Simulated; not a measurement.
Species: Cf62+. Configuration: [Kr].

Method: scalar-relativistic Kohn-Sham, PBE, spin-polarised, spherical densities, finite nucleus; Fermi nuclear charge, rms radius 5.84 fm (estimated from 0.836 A^(1/3) + 0.57 fm); computed with a radial shooting solver on a logarithmic mesh with Libxc functionals.

Energy parts (hartree):
| part | energy |
|---|---|
| total | -29703.5099 |
| kinetic | 36544.8475 |
| electron-nucleus | -70860.3110 |
| Hartree | 4989.1452 |
| exchange-correlation | -377.1915 |

Orbitals (lengths in bohr, moments of r in powers of bohr; <r^-3> diverges for s and p1/2):
| orbital | occ. | eigenvalue (hartree) | <r^2> | <r^-3> | <1/r> |
|---|---|---|---|---|---|
| 1s | 2 | -5116.425 | 0.0002180 | - | 138.0 |
| 2s | 2 | -1091.148 | 0.003220 | - | 32.62 |
| 2p | 6 | -911.1560 | 0.002981 | 62590 | 26.24 |
| 3s | 2 | -377.0695 | 0.02013 | - | 12.13 |
| 3p | 6 | -327.2540 | 0.02190 | 16170 | 10.36 |
| 3d | 10 | -289.6365 | 0.01810 | 1698 | 9.536 |
| 4s | 2 | -180.3837 | 0.07868 | - | 5.857 |
| 4p | 6 | -161.9710 | 0.08802 | 5664 | 5.197 |
| 4d | 0 | -146.9846 | 0.08697 | 592.6 | 4.827 |
| 5s | 0 | -105.2864 | 0.2232 | - | 3.412 |

The highest occupied level is 4p at -4407.5 eV. The electron density at the nucleus is 1.15e+07 e/bohr^3 (large components only). The density falls to 0.001 e/bohr^3 at r = 0.74 bohr.

Timing: the calculation behind this needed 0.19 s on one thread (processor not recorded).
